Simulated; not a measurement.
Reactions of CH7BSeSi, SMILES `C[Se]B[SiH3]`.

Gas-phase electronic energies from the program, PBE0-D4/def2-TZVP geometries. CBS: MP2 limit from def2 TZ/QZ plus the TZ coupled-cluster correction, frozen cores. This one scheme is used for every species. Functionals use def2-TZVPP. For Br, Ga, Se outer-core shells are correlated without core-valence functions, which leaves a few kJ/mol of doubt a bond. Scalar relativity is left out up to krypton. One conformer a species, not always the lowest.

```json
{"reaction": "`C[Se]B[SiH3]` + `[NH2][AlH2]` → `[AlH2][NH][SiH3]` + `B[Se]C`", "PBE-D4 (kcal/mol)": "-9.9", "ωB97M-V (kcal/mol)": "-14.8"}
{"reaction": "`C[Se]B[SiH3]` + `C=N` → `C=NB[SiH3]` + `C[SeH]`", "PBE-D4 (kcal/mol)": "-8.4", "ωB97M-V (kcal/mol)": "-6.5"}
{"reaction": "`C[Se]B[SiH3]` + `C=[CH][Al]([F])[F]` → `C=[CH][Al]([F])[SiH3]` + `C[Se]BF`", "PBE-D4 (kcal/mol)": "9.7", "ωB97M-V (kcal/mol)": "11.5"}
{"reaction": "`C[Se]B[SiH3]` + `NCOC[SiH3]` → `[SiH3]BOC[SiH3]` + `C[Se]CN`", "PBE-D4 (kcal/mol)": "-12.1", "ωB97M-V (kcal/mol)": "-12.7"}
{"reaction": "`C[Se]B[SiH3]` + CH₃NH₂ → `CNB[SiH3]` + `C[SeH]`", "PBE-D4 (kcal/mol)": "-11.6", "ωB97M-V (kcal/mol)": "-13.8"}
{"reaction": "`C[Se]B[SiH3]` + `O[SiH3]` → `[SiH3]BO[SiH3]` + `C[SeH]`", "PBE-D4 (kcal/mol)": "-3.5", "ωB97M-V (kcal/mol)": "-7.1"}
{"reaction": "`C[Se]B[SiH3]` + `CNC` → `CN(C)B[SiH3]` + `C[SeH]`", "PBE-D4 (kcal/mol)": "-11.8", "ωB97M-V (kcal/mol)": "-13.7"}
{"reaction": "`C[Se]B[SiH3]` + `NC[SiH2]S` → `NC[SiH2]S[SiH3]` + `B[Se]C`", "PBE-D4 (kcal/mol)": "-15.5", "ωB97M-V (kcal/mol)": "-17.4"}
{"reaction": "`C[Se]B[SiH3]` + `C[O][Ga]([OH])[Br]` → `C[O][Ga]([Br])[O][SiH3]` + `B[Se]C`", "PBE-D4 (kcal/mol)": "-19.1", "ωB97M-V (kcal/mol)": "-25.6"}
{"reaction": "`C[Se]B[SiH3]` + `OB[NH][AlH2]` → `C[Se][BH][AlH2]` + `OBN[SiH3]`", "PBE-D4 (kcal/mol)": "13.2", "ωB97M-V (kcal/mol)": "12.3"}
```

**Question.** Give the CCSD(T)/CBS values in the same order. (Best estimate.)

**Answer.** The calculation gave: -14.0, -3.6, 13.6, -11.7, -11.4, -4.7, -12.1, -16.6, -25.0, 12.4 kcal/mol.

Largest T1 diagnostic: 0.017, for `C=NB[SiH3]`.

Wall times of runs on species here (5 to 15 atoms): PBE-D4/def2-TZVPP single point (26 runs), 1 to 7 s each on 2 to 4 threads, plus one NVIDIA H100 GPU for 2 of the runs; PBE0-D4/def2-TZVP vibrational analysis (17 runs), 11 s to 9.2 min each on 2 to 4 threads, plus one NVIDIA H100 GPU for one of the runs. They ran on various AMD EPYC, Arm Neoverse and Intel Xeon processors (where recorded). Some hosts and some GPUs were shared with other jobs. The program was a development build.
